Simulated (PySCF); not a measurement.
Isomers of C6H11PSe, mass 193.976 u with the commonest isotopes. Computed with PBE0-D3(BJ)/def2-SVP geometry optimisation, gas phase in PySCF. One conformer each, none proved a minimum here; rigid rotors.

Question: Order these by dipole moment, smallest first.
A. `[CH3:1][C:2]1=[C:3]([CH3:4])[P@@H:5](=[Se:6])[CH2:7][CH2:8]1` with C2–C3–P5–Se6 -138°, C3–P5–C7–C8 19°, P5–C7–C8–C2 -22°, C1–C2–C8–C7 -166°
B. `[CH:1]#[C:2][CH2:3][P@H:4](=[Se:5])[CH2:6][CH2:7][CH3:8]` with C2–C3–P4–Se5 180°, C3–P4–C6–C7 67°, P4–C6–C7–C8 174°
C. `[CH3:1][CH2:2][C:3]1=[CH:4][CH2:5][P@@H:6](=[Se:7])[CH2:8]1` with C1–C2–C3–C4 -119°, C3–C4–C5–P6 17°, C4–C5–P6–Se7 -152°, C5–P6–C8–C3 23°, C2–C3–C8–P6 163°
D. `[CH:1]#[C:2][CH2:3][P@@:4]([CH3:5])(=[Se:6])[CH2:7][CH3:8]` with C2–C3–P4–C5 55°, C3–P4–C7–C8 178°
E. `[Se]=[P@]12CC[C@H](CC1)C2`

Answer: B (4.19 D), D (4.46 D), C (5.00 D), E (5.20 D), A (5.51 D).

Question: Order these by radius of gyration √(Σ m r²/M), largest first.
A. `[CH:1]#[C:2][CH2:3][P@H:4](=[Se:5])[CH2:6][CH2:7][CH3:8]` with C2–C3–P4–Se5 180°, C3–P4–C6–C7 67°, P4–C6–C7–C8 174°
B. `[CH:1]#[C:2][CH2:3][P@@:4]([CH3:5])(=[Se:6])[CH2:7][CH3:8]` with C2–C3–P4–C5 55°, C3–P4–C7–C8 178°
C. `[CH3:1][CH2:2][C:3]1=[CH:4][CH2:5][P@@H:6](=[Se:7])[CH2:8]1` with C1–C2–C3–C4 -119°, C3–C4–C5–P6 17°, C4–C5–P6–Se7 -152°, C5–P6–C8–C3 23°, C2–C3–C8–P6 163°
D. `[CH3:1][C:2]1=[C:3]([CH3:4])[P@@H:5](=[Se:6])[CH2:7][CH2:8]1` with C2–C3–P5–Se6 -138°, C3–P5–C7–C8 19°, P5–C7–C8–C2 -22°, C1–C2–C8–C7 -166°
E. `C1C[P@]2(C[C@@H]1CC2)=[Se]`

Answer: C (2.441 Å), A (2.317 Å), D (2.205 Å), B (2.163 Å), E (2.043 Å).

Question: Order these by rotational constant A, smallest first.
A. `[CH3:1][C:2]1=[C:3]([CH3:4])[P@@H:5](=[Se:6])[CH2:7][CH2:8]1` with C2–C3–P5–Se6 -138°, C3–P5–C7–C8 19°, P5–C7–C8–C2 -22°, C1–C2–C8–C7 -166°
B. `[CH3:1][CH2:2][C:3]1=[CH:4][CH2:5][P@@H:6](=[Se:7])[CH2:8]1` with C1–C2–C3–C4 -119°, C3–C4–C5–P6 17°, C4–C5–P6–Se7 -152°, C5–P6–C8–C3 23°, C2–C3–C8–P6 163°
C. `[CH:1]#[C:2][CH2:3][P@H:4](=[Se:5])[CH2:6][CH2:7][CH3:8]` with C2–C3–P4–Se5 180°, C3–P4–C6–C7 67°, P4–C6–C7–C8 174°
D. `C1C[C@H]2C[P@]1(=[Se])CC2`
E. `[CH:1]#[C:2][CH2:3][P@@:4]([CH3:5])(=[Se:6])[CH2:7][CH3:8]` with C2–C3–P4–C5 55°, C3–P4–C7–C8 178°

Answer: C (1282 MHz), E (1687 MHz), A (2373 MHz), D (2785 MHz), B (3060 MHz).

```
                   SMILES  point group  Ia (u·Å²)  Ib (u·Å²)  Ic (u·Å²)      κ  μa (D)  μb (D)  μc (D)
[Se]=[P@]12CC[C@H](CC1)C2           Cs     181.48     695.45     741.79  -0.96    5.20    0.01    0.13
      C#CC[P@H](=[Se])CCC           C1     394.07     686.91    1001.85  -0.41    4.13    0.07    0.66
    C#CC[P@@](C)(=[Se])CC           C1     299.56     686.91     828.21  -0.77    4.15    1.49    0.67
 CC1=C(C)[P@@H](=[Se])CC1           C1     212.95     758.11     915.38  -0.87    5.38    0.91    0.79
   CCC1=CC[P@@H](=[Se])C1           C1     165.14    1020.24    1125.77  -0.96    4.86    1.03    0.60
```

Cost: 5 timed runs behind this (PBE0-D3(BJ)/def2-SVP geometry optimisation; inputs of 19 atoms) needed 89 s to 7.2 min of wall time each (median 3.1 min), on one thread of various Arm Neoverse processors. The hosts were shared with other jobs, which can slow a run.
